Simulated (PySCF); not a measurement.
C₃H₈O₂Si, SMILES O[C@H]1CO[SiH2]C1. Atoms are numbered in the order given.

```xyz
14

O     -1.5164     0.0891     1.1392
C     -1.1961     0.2450    -0.2241
C     -0.1911     1.3941    -0.3038
O      1.0878     0.9358     0.0794
Si     1.2202    -0.7387     0.0210
C     -0.4840    -1.0077    -0.7529
H     -2.0082    -0.7319     1.2425
H     -2.0973     0.4931    -0.8204
H     -0.5114     2.2033     0.3714
H     -0.1605     1.7936    -1.3346
H      2.3609    -1.1499    -0.8487
H      1.4124    -1.3448     1.3700
H     -1.0209    -1.9311    -0.4863
H     -0.4014    -0.9788    -1.8524
```
Charge 0, spin multiplicity 1.

Geometry: PBE0-D3(BJ)/def2-SVP. The structure was generated by enumeration; whether it is a known compound was not checked. The values are those of a single conformer.

Method: PBE/def2-TZVP in PySCF.

Atomic charges (e):

```tsv
atom	IAO	Mulliken	meta-Löwdin	Löwdin
O1	-0.54	-0.39	-0.52	?
C2	0.07	0.07	0.11	?
C3	-0.07	-0.02	-0.01	-0.32
O4	-0.62	-0.32	-0.59	?
Si5	0.94	0.35	0.80	?
C6	-0.58	-0.36	-0.48	-0.37
H7	0.35	0.29	0.33	0.17
H8	0.12	0.07	0.10	0.13
H9	0.16	0.10	0.13	0.13
H10	0.13	0.08	0.10	0.13
H11	-0.14	-0.05	-0.11	?
H12	-0.14	-0.04	-0.10	?
H13	0.15	0.12	0.12	0.14
H14	0.16	0.11	0.13	0.15
```

**Question.** Complete the blanks. (Estimate from the structure and the level; the computed values follow.)

**Answer.** 
- O1, Löwdin: 0.03
- C2, Löwdin: -0.41
- O4, Löwdin: 0.09
- Si5, Löwdin: 0.20
- H11, Löwdin: -0.04
- H12, Löwdin: -0.04

**Question.** Give the Mayer and Wiberg (Löwdin basis) orders of the bonds. (An estimate is asked for; the answer gives what the named calculation found.)

**Answer.** 
```json
[
 {"bond": "O1–C2", "Mayer": "1.08", "Wiberg": "1.56"},
 {"bond": "C2–C3", "Mayer": "0.97", "Wiberg": "1.18"},
 {"bond": "C3–O4", "Mayer": "1.05", "Wiberg": "1.49"},
 {"bond": "O4–Si5", "Mayer": "1.16", "Wiberg": "1.48"},
 {"bond": "C2–C6", "Mayer": "0.99", "Wiberg": "1.20"},
 {"bond": "Si5–C6", "Mayer": "1.00", "Wiberg": "1.09"},
 {"bond": "O1–H7", "Mayer": "0.90", "Wiberg": "1.01"},
 {"bond": "C2–H8", "Mayer": "0.93", "Wiberg": "0.82"},
 {"bond": "C3–H9", "Mayer": "0.94", "Wiberg": "0.87"},
 {"bond": "C3–H10", "Mayer": "0.94", "Wiberg": "0.87"},
 {"bond": "Si5–H11", "Mayer": "0.93", "Wiberg": "0.93"},
 {"bond": "Si5–H12", "Mayer": "0.92", "Wiberg": "0.93"},
 {"bond": "C6–H13", "Mayer": "0.94", "Wiberg": "0.86"},
 {"bond": "C6–H14", "Mayer": "0.92", "Wiberg": "0.84"}
]
```
